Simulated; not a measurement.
Th I, 90 electrons, occupied as [Rn] 6d2 7s2. Calculated with a radial shooting solver on a logarithmic mesh with Libxc functionals: scalar-relativistic Kohn-Sham, Slater X-alpha with alpha = 0.813, spin-polarised, spherical densities, point nucleus; open shells are filled with parallel spins first (spin-orbit coupling, left out, can overturn this in heavy ions).

Radial electron density D(r) = 4 pi r^2 rho(r):

| r (bohr) | D(r) (e/bohr) | spin D(r) |
|---|---|---|
| 0.001061 | 21.50 | 0.00000977 |
| 0.001462 | 32.35 | 0.0000137 |
| 0.002013 | 47.34 | 0.0000175 |
| 0.002772 | 66.66 | 0.0000177 |
| 0.003817 | 89.10 | 0.00000519 |
| 0.005257 | 111.0 | -0.0000421 |
| 0.007239 | 126.1 | -0.000171 |
| 0.00997 | 128.5 | -0.000460 |
| 0.01373 | 119.4 | -0.000991 |
| 0.01891 | 114.2 | -0.00163 |
| 0.02604 | 132.8 | -0.00143 |
| 0.03586 | 167.0 | 0.00229 |
| 0.04938 | 172.2 | 0.0130 |
| 0.068 | 143.8 | 0.0280 |
| 0.0944 | 150.7 | 0.0295 |
| 0.13 | 166.7 | 0.00675 |
| 0.179 | 117.3 | 0.00457 |
| 0.2465 | 108.2 | 0.0498 |
| 0.3395 | 113.8 | 0.0350 |
| 0.4676 | 59.90 | 0.00383 |
| 0.6439 | 37.92 | 0.131 |
| 0.8867 | 26.50 | 0.0948 |
| 1.221 | 12.71 | -0.0181 |
| 1.682 | 7.756 | 0.427 |
| 2.316 | 3.862 | 0.876 |
| 3.189 | 1.720 | 0.677 |
| 4.392 | 0.7747 | 0.239 |
| 6.048 | 0.2030 | 0.0233 |
| 8.329 | 0.02218 | -0.00249 |
| 11.47 | 0.0008268 | -0.000288 |

D(r) has 4 maxima, at r = 0.00891, 0.0434, 0.121, 0.301 bohr, and minima at 0.0179, 0.0773, 0.215 bohr, inside which lie 1.85, 10.91, 30.08 electrons.

Timing: the run behind this took 0.27 s of wall time on one thread (processor not recorded).
